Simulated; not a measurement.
Calculated with an electronic-structure code (gas phase, PBE0-D4/def2-TZVP geometries, no zero-point term in ΔE). CCSD(T)/CBS is the MP2 limit (def2-TZVPP, def2-QZVPP) plus CCSD(T) − MP2 in def2-TZVPP, frozen cores. This one scheme is used for every species. Functionals use def2-TZVPP. B3LYP here is the variant with VWN-RPA as its local correlation; programs differ in this. def2 core potentials past Kr. For Sn outer-core shells are correlated without core-valence functions, which leaves a few kJ/mol of doubt a bond. Each species was taken in one conformer, which may not be the lowest.

Reaction (cleavage of the Si–Sn bond): `[CH3][SnH2][SiH2]N` + NH₃ → `N[SiH2]N` + `[CH3][SnH3]`

`[CH3][SnH2][SiH2]N`:

Cartesian coordinates in Å:
```
C -1.596 0.723 1.391
Sn -0.307 -0.929 0.906
Si 1.535 -0.210 -0.753
N 0.972 0.443 -2.251
H -2.048 1.123 0.483
H -1.024 1.512 1.881
H -2.389 0.391 2.063
H -1.283 -2.167 0.224
H 0.337 -1.553 2.370
H 2.365 0.843 -0.106
H 2.393 -1.386 -1.061
H 0.570 1.367 -2.255
H 0.476 -0.157 -2.892
```

NH₃:

Cartesian coordinates in Å:
```
N 0.028 -0.016 0.280
H -0.490 0.808 0.000
H 0.926 0.026 -0.186
H -0.464 -0.818 -0.095
```

`N[SiH2]N`:

Z-matrix (Å, degrees):
```
Si
N 1 1.711
N 1 1.711 2 108.5
H 1 1.493 2 103.5 3 -125.0
H 1 1.493 2 117.1 3 116.6
H 2 1.006 1 120.5 3 150.7
H 2 1.007 1 121.6 3 -58.1
H 3 1.006 1 120.5 2 150.7
H 3 1.007 1 121.6 2 -58.1
```

`[CH3][SnH3]`:

Cartesian coordinates in Å:
```
C -0.308 -1.101 0.129
Sn 0.265 0.946 -0.111
H -1.006 -1.197 0.960
H 0.572 -1.712 0.333
H -0.787 -1.463 -0.780
H -1.113 1.909 -0.424
H 1.024 1.515 1.311
H 1.355 1.102 -1.418
```

Is it downhill or uphill in electronic energy at CCSD(T)/CBS, and by how much? (An estimate is asked.)

The program gave: Downhill: ΔE = -41.8 kJ/mol.

What do these levels give: PBE-D4, r2SCAN-D4, B3LYP-D4, ωB97M-V, B2PLYP, r2SCAN, B3LYP, HF/def2-TZVPP, MP2/def2-TZVPP, CCSD/def2-TZVPP, HF/CBS(def2), MP2/CBS(def2)? (An estimate is asked.)

The program gave: PBE-D4 -29.1, r2SCAN-D4 -43.0, B3LYP-D4 -43.3, ωB97M-V -50.0, B2PLYP -49.2, r2SCAN -44.1, B3LYP -47.6, HF/def2-TZVPP -66.3, MP2/def2-TZVPP -47.7, CCSD/def2-TZVPP -49.8, HF/CBS(def2) -67.4, MP2/CBS(def2) -42.7 kJ/mol.

Largest T1 diagnostic among the species: 0.012.

In def2-TZVPP, CCSD(T) changes the Hartree–Fock value by +19.4 kJ/mol (the triples alone add +2.9 kJ/mol) and MP2 changes it by +18.6 kJ/mol. From PBE to PBE0 (25 % exact exchange), in def2-TZVPP and without D4, ΔE moves by −6.7 kJ/mol.

Wall-clock times of runs on species here (4 to 13 atoms): PBE-D4/def2-TZVPP single point (4 runs), 0.9 to 3.4 s each on 2 to 4 threads; B3LYP-D4/def2-TZVPP single point (4 runs), 0.83 to 7 s each on 2 to 4 threads; r2SCAN-D4/def2-TZVPP single point (4 runs), 1.4 to 7 s each on 2 to 4 threads; CCSD(T)/def2-TZVPP single point (4 runs), 1.6 s to 6.3 min each on 2 to 4 threads, plus one NVIDIA H100 GPU for one of the runs; PBE0-D4/def2-TZVP relaxation (4 runs), 2.4 to 65 s each on 2 to 4 threads; PBE0-D4/def2-TZVP vibrational analysis (3 runs), 7.5 to 53 s each on 2 threads. They ran on AMD EPYC 7R13 or Arm Neoverse V1 (where recorded). Some hosts and some GPUs were shared, so the times are rough. The program was a development build.
